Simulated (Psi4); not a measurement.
C2H6Zn (SMILES [CH3][Zn][CH3]), singlet, geometry from GFN2-xTB (such geometries of metal compounds can be far from the true shape).

The Psi4 input:
```
memory 2 GB

molecule mol {
0 1
  Zn   -0.000000    0.000000   -0.000000
  C     1.581688    0.227143   -1.271717
  H     2.290515   -0.591644   -1.183046
  H     2.128134    1.145460   -1.074739
  H     1.262090    0.261983   -2.309674
  C    -1.581688   -0.227143    1.271717
  H    -2.128134   -1.145460    1.074739
  H    -2.290515    0.591644    1.183046
  H    -1.262090   -0.261983    2.309674
}

set basis sto-3g
set reference rks

energy('m06-2x')
print_variables()
```

Q: What does this run give for the nuclear repulsion energy, number of basis functions, total energy, dipole moment?

A: 
```
Item                               Value
-------------------------  -------------
nuclear repulsion energy     158.3860 Eh
number of basis functions             34
total energy               -1837.3211 Eh
dipole moment                     0.00 D
```
